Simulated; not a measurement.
Reactions of F3H2NSi, SMILES `N[Si](F)(F)F`.

Isolated molecules relaxed with PBE0-D4/def2-TZVP; ΔE leaves out vibrations. CBS: MP2 limit from def2 TZ/QZ plus the TZ coupled-cluster correction, frozen cores. Small cases extrapolate CCSD(T) itself. DFT in def2-TZVPP. Open shells (•) are unrestricted, without spin–orbit coupling. Spin–orbit coupling would lower the free atoms: a little for F. For Ge, Se outer-core shells are correlated without core-valence functions, so the limit isn't a true one: a few kJ/mol of doubt a bond, and 10 to 20 or more in all where bonds break to atoms. Scalar relativity is left out up to krypton. One conformer a species, not always the lowest.

```json
{"reaction": "`N[Si](F)(F)F` + H₂Se → `F[Si](F)(F)[SeH]` + NH₃", "PBE-D4 (kcal/mol)": "2.0", "ωB97X-V (kcal/mol)": "5.0"}
{"reaction": "`N[Si](F)(F)F` + CH₃NH₂ → `CN[Si](N)(F)F` + H–F", "PBE-D4 (kcal/mol)": "16.1", "ωB97X-V (kcal/mol)": "17.7"}
{"reaction": "`N[Si](F)(F)F` + `[NH2][GeH2][SiH2]O` → `[NH2][GeH2][Si](N)(F)F` + `O[SiH2]F`", "PBE-D4 (kcal/mol)": "3.2", "ωB97X-V (kcal/mol)": "2.2"}
{"reaction": "`N[Si](F)(F)F` + F• → `[NH][Si](F)(F)F`• + H–F", "PBE-D4 (kcal/mol)": "-21.4", "ωB97X-V (kcal/mol)": "-16.2"}
{"reaction": "`N[Si](F)(F)F` + `O[SiH](O)N[SiH2]F` → `O[SiH](O)N[Si](F)(F)F` + `N[SiH2]F`", "PBE-D4 (kcal/mol)": "-1.5", "ωB97X-V (kcal/mol)": "-1.3"}
{"reaction": "`N[Si](F)(F)F` → F₂ + `N[Si]F`", "PBE-D4 (kcal/mol)": "219.1", "ωB97X-V (kcal/mol)": "233.4"}
{"reaction": "`N[Si](F)(F)F` + H₂O → `N[Si](O)(F)F` + H–F", "PBE-D4 (kcal/mol)": "8.4", "ωB97X-V (kcal/mol)": "9.0"}
{"reaction": "`N[Si](F)(F)F` + H–F → silicon tetrafluoride + NH₃", "PBE-D4 (kcal/mol)": "-15.9", "ωB97X-V (kcal/mol)": "-16.9"}
{"reaction": "`N[Si](F)(F)F` + `N[SiH2]S` → `N[SiH2]S[Si](N)(F)F` + H–F", "PBE-D4 (kcal/mol)": "14.3", "ωB97X-V (kcal/mol)": "18.4"}
{"reaction": "`N[Si](F)(F)F` + `[CH3]`• → `[NH][Si](F)(F)F`• + CH₄", "PBE-D4 (kcal/mol)": "9.2", "ωB97X-V (kcal/mol)": "9.0"}
```

Question: Give the CCSD(T)/CBS values in the same order. (Estimate.)

Answer: The calculation gave: 4.4, 17.1, 3.0, -18.3, -1.1, 239.8, 8.9, -17.1, 17.9, 11.2 kcal/mol.

Largest T1 diagnostic: 0.014, for `N[Si]F`.

Extrapolated directly: `N[Si](F)(F)F` → F₂ + `N[Si]F`.

Wall times of runs on species here (2 to 13 atoms): PBE-D4/def2-TZVPP single point (23 runs), 0.2 to 14 s each on 2 to 4 threads, plus one NVIDIA H100 GPU for 4 of the runs; wB97X-V/def2-TZVPP single point (23 runs), 0.4 to 20 s each on 2 to 4 threads, plus one NVIDIA H100 GPU for 4 of the runs; PBE0-D4/def2-TZVP relaxation (23 runs), 0.76 to 74 s each on 2 to 4 threads, plus one NVIDIA H100 GPU for 4 of the runs; PBE0-D4/def2-TZVP vibrational analysis (18 runs), 0.8 s to 4.2 min each on 2 to 4 threads, plus one NVIDIA H100 GPU for one of the runs. They ran on various AMD EPYC and Arm Neoverse processors (where recorded). Some hosts and some GPUs were shared, so the times are rough. The program was a development build.
